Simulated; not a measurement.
Born–Oppenheimer molecular dynamics of ClH4SbSi (7 atoms, charge 0, multiplicity 1). It starts from a relaxed structure.

Method: RKS B3LYP-D4/def2-SVP.

```
ensemble                      : NVE (velocity Verlet)
time step                     : 2 fs
steps asked                   : 40
starting velocities drawn for : 300 K
seed                          : 467596
```

Frames 2 fs apart, positions in Å.

Velocities at 40.0 fs (Å/ps):

```
Si -1.75 -0.53 2.04
Sb -0.05 0.41 -0.52
Cl 0.81 -1.33 0.46
H 19.41 11.29 -2.43
H -1.62 -2.45 -12.05
H 0.56 -6.06 1.10
H 7.75 9.85 3.40
```

```xyz
7
Properties=species:S:1:pos:R:3 time_fs=40.0 energy_less_start_eV=0.136 T=99
Si -0.944 0.426 -0.036
Sb 0.800 -1.478 0.452
Cl 2.256 -0.897 -1.399
H -1.374 0.186 -1.438
H -0.370 1.771 -0.113
H -2.065 0.320 0.957
H 1.540 -0.317 1.400
7
Properties=species:S:1:pos:R:3 time_fs=42.0 energy_less_start_eV=0.138 T=91
Si -0.948 0.424 -0.033
Sb 0.800 -1.477 0.451
Cl 2.258 -0.900 -1.398
H -1.342 0.206 -1.443
H -0.367 1.774 -0.130
H -2.062 0.309 0.957
H 1.564 -0.290 1.421
7
Properties=species:S:1:pos:R:3 time_fs=44.0 energy_less_start_eV=0.148 T=77
Si -0.951 0.423 -0.029
Sb 0.800 -1.476 0.450
Cl 2.259 -0.903 -1.397
H -1.328 0.215 -1.452
H -0.357 1.789 -0.131
H -2.060 0.302 0.952
H 1.594 -0.266 1.456
7
Properties=species:S:1:pos:R:3 time_fs=46.0 energy_less_start_eV=0.158 T=66
Si -0.954 0.421 -0.027
Sb 0.800 -1.475 0.449
Cl 2.260 -0.906 -1.396
H -1.331 0.214 -1.460
H -0.345 1.803 -0.113
H -2.064 0.299 0.946
H 1.617 -0.261 1.491
7
Properties=species:S:1:pos:R:3 time_fs=48.0 energy_less_start_eV=0.132 T=105
Si -0.955 0.420 -0.026
Sb 0.800 -1.474 0.448
Cl 2.261 -0.908 -1.395
H -1.349 0.204 -1.462
H -0.338 1.804 -0.077
H -2.075 0.299 0.942
H 1.626 -0.283 1.517
7
Properties=species:S:1:pos:R:3 time_fs=50.0 energy_less_start_eV=0.074 T=191
Si -0.956 0.419 -0.027
Sb 0.801 -1.472 0.448
Cl 2.262 -0.911 -1.395
H -1.379 0.190 -1.453
H -0.336 1.790 -0.027
H -2.091 0.302 0.937
H 1.621 -0.332 1.531
7
Properties=species:S:1:pos:R:3 time_fs=52.0 energy_less_start_eV=0.033 T=251
Si -0.957 0.418 -0.028
Sb 0.801 -1.471 0.447
Cl 2.263 -0.914 -1.394
H -1.416 0.173 -1.432
H -0.340 1.766 0.032
H -2.107 0.306 0.930
H 1.606 -0.399 1.537
7
Properties=species:S:1:pos:R:3 time_fs=54.0 energy_less_start_eV=0.045 T=236
Si -0.957 0.417 -0.030
Sb 0.802 -1.469 0.447
Cl 2.263 -0.917 -1.394
H -1.456 0.158 -1.407
H -0.342 1.746 0.094
H -2.118 0.311 0.920
H 1.590 -0.468 1.547
7
Properties=species:S:1:pos:R:3 time_fs=56.0 energy_less_start_eV=0.075 T=193
Si -0.957 0.416 -0.032
Sb 0.802 -1.467 0.446
Cl 2.264 -0.919 -1.393
H -1.498 0.147 -1.383
H -0.340 1.740 0.154
H -2.121 0.315 0.908
H 1.587 -0.523 1.574
7
Properties=species:S:1:pos:R:3 time_fs=58.0 energy_less_start_eV=0.088 T=169
Si -0.958 0.414 -0.033
Sb 0.802 -1.466 0.445
Cl 2.264 -0.922 -1.393
H -1.537 0.141 -1.369
H -0.334 1.745 0.207
H -2.119 0.316 0.898
H 1.600 -0.556 1.624
7
Properties=species:S:1:pos:R:3 time_fs=60.0 energy_less_start_eV=0.112 T=132
Si -0.959 0.413 -0.034
Sb 0.802 -1.465 0.445
Cl 2.264 -0.924 -1.393
H -1.570 0.144 -1.366
H -0.330 1.754 0.246
H -2.115 0.312 0.895
H 1.623 -0.573 1.686
7
Properties=species:S:1:pos:R:3 time_fs=62.0 energy_less_start_eV=0.149 T=79
Si -0.960 0.411 -0.035
Sb 0.802 -1.464 0.444
Cl 2.265 -0.926 -1.392
H -1.593 0.156 -1.369
H -0.333 1.755 0.268
H -2.111 0.301 0.903
H 1.645 -0.585 1.742
```

Of the whole run (80 fs, mean temperature of the second half 132 K): The conserved energy stayed within 1 meV per atom of its start (net change 0.76 meV per atom), so the integration is sound. The temperature averaged 0.44 of the 300 K drawn at the start: a run that starts near a minimum puts about half its kinetic energy into the potential. A step of 2 fs is long for free X–H stretches (periods near 10 fs) and can bias their spread and the temperature. A run of 0.08 ps of so small a system gives no equilibrium averages.

Time of the run: 110 s on 1 thread of Arm Neoverse V1, with other jobs on the host, peak memory 0.15 GiB.
